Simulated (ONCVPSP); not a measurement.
## Building the ONCV potential for bismuth (PBEsol, scalar-relativistic).

ONCVPSP 4.0.1 input, shortened (lines: element, Z, core and valence counts, functional; n l f; lmax; l rc ep ncon nbas qcut; lloc lpopt rc5 dvloc0; l nproj debl; icmod fcfact rcfact), PBEsol, scalar-relativistic:

```
  Bi 83.00   13    2  -116133      upf
    1    0    2.00
    2    0    2.00
    2    1    6.00
    3    0    2.00
    3    1    6.00
    3    2   10.00
    4    0    2.00
    4    1    6.00
    4    2   10.00
    4    3   14.00
    5    0    2.00
    5    1    6.00
    5    2   10.00
    6    0    1.75
    6    1    3.25
    2
    0    1.85    0.00    5    8    3.80
    1    2.70    0.00    4    7    3.30
    2    2.50    0.06    4    8    3.30
    4    5    1.85    1.00
    0    1    2.30
    1    2    1.60
    2    3    3.60
    0    0.00    0.00
```

All-electron outer shells of the reference configuration (PBEsol, scalar-relativistic, ld1.x):

```
shell  level (eV)  outermost node (bohr)  outermost maximum (bohr)
   5p      -96.27                   0.48                      0.86
   5d      -27.48                   0.51                      1.03
   6s      -14.80                   0.98                      1.86
   6p       -4.77                   1.14                      2.44
```

(1) Is a potential produced?

Results:

(1) No. ONCVPSP 4.0.1 stopped with "ERROR pspot: first pseudo wave function has node, program will stop": the optimised pseudo-wave of the first projector has a node, so the radial equation cannot be inverted for a potential. It happened in the d channel.

Run time: the ONCVPSP run behind this lasted 0.96 s of wall time on one thread (processor not recorded).
